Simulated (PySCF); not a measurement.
Settings: PySCF, density fitting, no solvent, no relativity; the PBE0-D3(BJ)/def2-SVP geometry of a molecule is the same in every run. Shieldings use GIAOs. Basis functions per molecule: 36–41 in STO-3G, 221–234 in def2-TZVP.

Mean 1H shielding (ppm):

| molecule | PBE0/STO-3G | PBE0/def2-TZVP |
| --- | --- | --- |
| CC1C[SiH2]C1 | 31.51 | 29.51 |
| C/C=C(/F)CF | 30.30 | 27.99 |
| N[SiH2]OB(O)O | 31.47 | 28.62 |
| C#CC/C=N/[SiH3] | 29.36 | 26.77 |
| CC#C/C=N\[SiH3] | 29.52 | 27.15 |
| C#CC[SiH2]N=C | 28.91 | 26.72 |
| [SiH3]/N=C1/C=CC1 | 28.83 | 26.30 |
| C[Si@@H]1C[C@H]1C#N | 31.80 | ? |
| C=CC[SiH2]C | 30.53 | 28.58 |
| C=C[SiH2]CC | 30.22 | 28.18 |
| F[C@@H]1CC[C@@H]1F | 30.85 | 28.53 |

Q: Predict the missing value of `C[Si@@H]1C[C@H]1C#N` from the other molecules.

A: The basis change moves the other 10 molecules by -2.32 ppm on average (standard deviation 0.29), which puts `C[Si@@H]1C[C@H]1C#N` at 31.80 − 2.32 = 29.48 ppm. A straight line through the pairs, y = 1.030x − 3.22, gives 29.53 ppm. The run gave 30.41 ppm: the mean change misses by 0.93, the line by 0.88 ppm.

Q: Which of the two rules would one have trusted beforehand?

A: Leaving out each listed molecule in turn and predicting it from the rest, the mean change misses by 0.241 ppm on average and the line by 0.278; so neither has a clear lead.

Q: Is the change the same for all, and does it alter the order of the molecules?

A: Among the 10 molecules with both values given it runs from -2.85 ppm for `N[SiH2]OB(O)O` to -1.95 ppm for `C=CC[SiH2]C`; `C[Si@@H]1C[C@H]1C#N` moves by -1.39 ppm, outside this range. The change is of one sign for all of them. Of the 45 pairs among the 10, 2 change order, the widest-spaced at PBE0/STO-3G being `C=CC[SiH2]C` and `F[C@@H]1CC[C@@H]1F`, 0.32 ppm apart there.

Neither level serves as a reference here, and other classes of molecule may behave otherwise.

Wall-clock times with 12 to 15 atoms in the input: PBE0/STO-3G NMR shielding (11 runs), 2.4 to 3.7 s each; PBE0/def2-TZVP NMR shielding (11 runs), 22 to 44 s each. They ran on one thread of various Arm Neoverse and Intel Xeon processors. Each time covers all that its run computed. The hosts were shared with other jobs.
